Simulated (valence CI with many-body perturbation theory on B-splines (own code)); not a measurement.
**Which ion has this spectrum?**

A relativistic CI+MBPT calculation for an atom or ion with 40 electrons gives these levels (cm⁻¹):

| J | Parity | E | g |
| --- | --- | --- | --- |
| 0 | even | 0 |  |
| 1 | even | 1170603 | 1.49 |
| 4 | even | 1239989 | 1.04 |
| 2 | even | 1263379 | 1.16 |
| 3 | even | 1278543 | 1.08 |
| 2 | even | 2385353 | 1.36 |
| 0 | even | 2391219 |  |
| 4 | even | 2410390 | 1.12 |
| 3 | even | 2419695 | 1.19 |
| 5 | even | 2439584 | 1.08 |
| 6 | even | 2458804 | 1.06 |
| 1 | even | 2472152 | 1.01 |
| 3 | even | 2481406 | 1.03 |
| 4 | even | 2492102 | 1.03 |

The energies are calculated, and their last digits are not significant.

Question: Which is it?
A. Ds70+
B. Cn72+
C. Mt69+
D. Rg71+

Answer: D. Rg71+, ground level (4d3/2^4) J=0.

Run time: the calculation behind this took 40 s of wall time on one thread of Intel Xeon at 2.3 GHz. The host was shared, so the time is rough.
